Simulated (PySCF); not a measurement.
Input for PySCF: R-BP86/6-31G* on CH7BO (SMILES BC.O), a point of a bond scan (R = 1.443 Å).

```python
from pyscf import gto, scf, dft, mp
from pyscf.data.elements import chemcore

mol = gto.M(
    atom='''
    B     0.67230456   -0.24457985   -0.23167680
    H     1.44707016   -1.12630727    0.60837653
    H     1.32603407    0.52453290   -0.89494853
    C    -0.64248602   -0.83071409   -0.90081973
    H    -1.27088099   -0.07313833   -1.38419895
    H    -1.26912320   -1.39563636   -0.20494978
    H    -0.34904936   -1.52575781   -1.69518252
    O     0.04800893    0.85380800    1.02715023
    H    -0.45284351    1.56013533    0.59703885
    H     0.80724234    1.26593675    1.45997373
    ''',
    basis='6-31g*',
    cart=True,
    charge=0, spin=0, verbose=3, max_memory=1800)
mf = dft.RKS(mol, xc='b88,p86')
mf.conv_tol = 1e-8
mf.max_cycle = 100
mf.kernel()
if not mf.converged:
    mf = mf.newton().run(mf.mo_coeff, mf.mo_occ)
```

Give the final energy of this run.

-142.3467 hartree.
